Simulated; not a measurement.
Reactions of `N[SiH2][AlH2]`.

Calculated with an electronic-structure code (gas phase, PBE0-D4/def2-TZVP geometries, no zero-point term in ΔE). CBS: MP2 limit from def2 TZ/QZ plus the TZ coupled-cluster correction, frozen cores. This one scheme is used for every species. One conformer a species, not always the lowest.

```tsv
reaction	CCSD(T)/CBS(def2) (eV)
`N[SiH2][AlH2]` + `C[Si](O)(F)F` → `C[Si](F)(F)[O][AlH2]` + `N[SiH3]`	-1.80
`N[SiH2][AlH2]` + `CBF` → `CB(F)[SiH2][AlH2]` + NH₃	0.48
`N[SiH2][AlH2]` + `CBCF` → `CB[CH](F)[AlH2]` + `N[SiH3]`	-0.14
`N[SiH2][AlH2]` + `N[SiH](N)O` → `N[SiH2]N[SiH](N)O` + `[AlH3]`	?
`N[SiH2][AlH2]` + `CCCS` → `CCC[S][AlH2]` + `N[SiH3]`	-1.29
```

Q: Fill in the missing values. (Estimate.)

A: the program gave: `N[SiH2][AlH2]` + `N[SiH](N)O` → `N[SiH2]N[SiH](N)O` + `[AlH3]`: -0.91 eV.

Largest T1 diagnostic: 0.014, for `CB(F)[SiH2][AlH2]`.

Wall-clock times of runs on species here: PBE0-D4/def2-TZVP vibrational analysis (8 runs), 6 s to 2.7 min each. They ran on 2 to 4 threads of various AMD EPYC, Arm Neoverse and Intel Xeon processors (where recorded). Some shared hosts; development build.
